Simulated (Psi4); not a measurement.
# Nuclear repulsion and electron count by hand

System: CHO2 (SMILES O=[C]O), doublet, at a GFN2-xTB geometry. Level: CAM-B3LYP/def2-SVP (Psi4). Sums are taken with unrounded values, so a last digit can differ.

Coordinates (Å):

```
atom         x         y         z
----  --------  --------  --------
O1    -1.03300  -0.39413  -0.00168
C2    -0.02709   0.41048  -0.01284
O3     1.15649   0.25597   0.00752
H4    -0.82538  -1.35760   0.03037
```

Q: Work out the nuclear repulsion energy and the numbers of alpha and beta electrons.

A: In atomic units each pair adds Z_i Z_j / r_ij, with r in bohr (1 bohr = 0.529177 Å).
| pair | r (Å) | r (bohr) | Z_i Z_j | term (Eh) |
|---|---|---|---|---|
| O1-C2 | 1.2882 | 2.4343 | 48 | 19.7184 |
| O1-O3 | 2.2840 | 4.3161 | 64 | 14.8282 |
| O1-H4 | 0.9861 | 1.8635 | 8 | 4.2930 |
| C2-O3 | 1.1938 | 2.2560 | 48 | 21.2769 |
| C2-H4 | 1.9404 | 3.6669 | 6 | 1.6363 |
| O3-H4 | 2.5558 | 4.8297 | 8 | 1.6564 |
The sum is 63.4092 Eh; Psi4 gives 63.4092 Eh. The atomic numbers add up to 23, so at charge +0 there are 23 electrons; multiplicity 2 means 1 unpaired, so 12 alpha and 11 beta.
